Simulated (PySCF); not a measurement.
Job file and geometry (Å, from PBE0-D3(BJ)/def2-SVP) of an NMR shielding run on `[F][W]([F])(=[S])=[S]`, F2S2W, GIAO wB97X-D/pcSseg-1 W:def2-TZVP NMR shielding, core potentials past Kr, else non-relativistic, gas phase in PySCF; density fitting, a coarse starting grid and PySCF grid level 2 are the driver's defaults:

```
{"job": {"kind": "nmr", "xc": "wB97X-D", "basis": {"default": "pcSseg-1", "W": "def2-TZVP"}, "pop": false}, "charge": 0, "multiplicity": 1}
W     -0.093078     0.000592    -0.061743
S     -0.039426    -0.019880     2.054418
S      1.911743     0.010845    -0.735221
F     -0.893406     1.575991    -0.613426
F     -0.885832    -1.567538    -0.644028
```

Q: Write the output of this run.

A: 
```
coarse grid: 32168 points
cycle   1  E = -1062.9141794016  dE = -1.980e+01  |g| = 1.378e+00  |ddm| = 7.508e+00
cycle   2  E = -1060.8253481561  dE =  2.089e+00  |g| = 3.579e+00  |ddm| = 3.113e+00
cycle   3  E = -1063.2825364075  dE = -2.457e+00  |g| = 3.814e-01  |ddm| = 2.262e+00
cycle   4  E = -1063.2947557807  dE = -1.222e-02  |g| = 2.176e-01  |ddm| = 3.258e-01
cycle   5  E = -1063.3053821543  dE = -1.063e-02  |g| = 2.212e-02  |ddm| = 1.578e-01
cycle   6  E = -1063.3054734600  dE = -9.131e-05  |g| = 4.594e-03  |ddm| = 2.054e-02
cycle   7  E = -1063.3054806534  dE = -7.193e-06  |g| = 1.437e-03  |ddm| = 7.367e-03
final grid: 62296 points
cycle   8  E = -1063.2963578398  dE = -3.749e-05  |g| = 2.288e-03  |ddm| = 3.587e-02
cycle   9  E = -1063.2963579547  dE = -1.149e-07  |g| = 2.354e-03  |ddm| = 6.181e-03
cycle  10  E = -1063.2963589713  dE = -1.017e-06  |g| = 1.363e-03  |ddm| = 2.469e-03
cycle  11  E = -1063.2963594007  dE = -4.293e-07  |g| = 2.259e-04  |ddm| = 1.167e-03
cycle  12  E = -1063.2963594322  dE = -3.155e-08  |g| = 5.475e-05  |ddm| = 5.478e-04
cycle  13  E = -1063.2963594357  dE = -3.455e-09  |g| = 4.416e-05  |ddm| = 1.815e-04
cycle  14  E = -1063.2963594362  dE = -5.832e-10  |g| = 1.077e-05  |ddm| = 4.657e-05
converged SCF energy = -1063.2963594362

GIAO shielding tensors (ppm)
atom      isotropic    diamagn.    paramagn.     s11        s22        s33       span
  0 W          nan         nan         nan        nan        nan        nan        nan
  1 S     -640.588    1058.769   -1699.357  -1359.505   -619.942     57.682   1417.187
  2 S     -642.051    1058.777   -1700.828  -1366.245   -616.311     56.403   1422.647
  3 F      113.598     470.966    -357.368    -95.294    120.387    315.701    410.995
  4 F      113.709     470.962    -357.253    -95.173    120.443    315.858    411.030
```

Q: Turn these shieldings into chemical shifts. Scale: ³³S (σ = 493.71 ppm) against CS2; CFCl3 for ¹⁹F (σ = 187.16 ppm) (reference shieldings calculated alike).

A: Averaging equivalent atoms: S 1/2: 1135; F 3/4: 73.5 ppm. No reference was computed at this level for W. Unscaled 19F shifts against computed CFCl3 carry errors that often reach 10 to 50 ppm.

W is described by an effective core potential, so it has no shielding of its own here; spin–orbit effects on the atoms bonded to it, which can be large, are absent, and the values of these neighbours are rough.

Size and cost of the density-fitted run: 122 basis functions, 18 s wall time on 1 thread of an x86-64 server CPU, shared host.
